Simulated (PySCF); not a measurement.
AlH6NO3, neutral, multiplicity 1. Atoms are numbered in the order given.

```xyz
11

Al     0.0000     0.0000     0.2435
O     -0.5327     1.6273     0.5119
H     -1.2525     1.8208     1.1181
O      1.6757    -0.3523     0.5119
H      2.2030     0.1743     1.1181
O     -1.1430    -1.2750     0.5119
H     -0.9506    -1.9950     1.1181
N      0.0000     0.0000    -1.7769
H      0.9425    -0.1915    -2.1225
H     -0.3054     0.9120    -2.1225
H     -0.6371    -0.7204    -2.1225
```
Charge 0, spin multiplicity 1.

Geometry: B3LYP-D3(BJ)/def2-SVP. The structure was generated by enumeration; whether it is a known compound was not checked. Other conformers were not sampled.

Level of theory: r2SCAN/def2-TZVP (PySCF).

ESP charges are fitted to the potential on shells at 1.4 to 2.0 van der Waals radii. Atomic charges (e):

```
atom  ESP fit  Löwdin
----  -------  ------
Al1      1.02   -0.55
O2        [?]   -0.17
H3        [?]    0.17
O4        [?]   -0.17
H5        [?]    0.17
O6        [?]   -0.17
H7        [?]    0.17
N8      -0.45   -0.04
H9        [?]    0.19
H10       [?]    0.19
H11       [?]    0.19
```

### Question
Some entries are withheld; supply them. (An estimate is asked for; the answer gives what the named calculation found.)

### Answer

- O2, ESP fit: -0.85
- H3, ESP fit: 0.40
- O4, ESP fit: -0.85
- H5, ESP fit: 0.40
- O6, ESP fit: -0.85
- H7, ESP fit: 0.40
- H9, ESP fit: 0.26
- H10, ESP fit: 0.27
- H11, ESP fit: 0.27
